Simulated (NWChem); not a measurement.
System: Al$_{2}$H$_{2}$O$_{2}$F$_{4}$; SMILES of its parts [OH][Al]([F])[F].[OH][Al]([F])[F]

The following NWChem deck was run.

```
start job
memory heap 200 mb stack 900 mb global 1100 mb
geometry units angstroms
  Al     1.321810     0.146653    -0.010791
  Al    -1.321808    -0.146665     0.010791
  O     -0.134881     1.214379    -0.007983
  H     -0.240424     2.164658    -0.014612
  F      2.109064     0.243115     1.420982
  F      2.087881     0.222550    -1.455222
  O      0.134730    -1.214395     0.007985
  H      0.240170    -2.164687     0.014614
  F     -2.087889    -0.222485     1.455221
  F     -2.109057    -0.243181    -1.420982
end
basis spherical
  * library def2-svp
end
dft
  xc xpbe96 cpbe96
  disp vdw 4
  iterations 150
end
driver
  maxiter 120
end
task dft optimize
task dft freq
```

The optimisation ended at a saddle point (imaginary frequency).

The level has its own optimisation; frequencies are unscaled.

**Question.** What results follow from this input? (PBE-D3(BJ)/def2-SVP.) Quantities: r Al–Al (Å); r Al–O (Å); r Al–F (Å); r H–O (Å); highest harmonic frequency (cm⁻¹); lowest (cm⁻¹); zero-point energy (kcal/mol).

**Answer.** 
```
Property                           Value
---------------------------------  -----
r Al–Al (Å)                        2.816
r Al–O (Å)                         1.848
r Al–F (Å)                         1.671
r H–O (Å)                          0.969
highest harmonic frequency (cm⁻¹)   3830
lowest (cm⁻¹)                       -144
zero-point energy (kcal/mol)        25.2
```
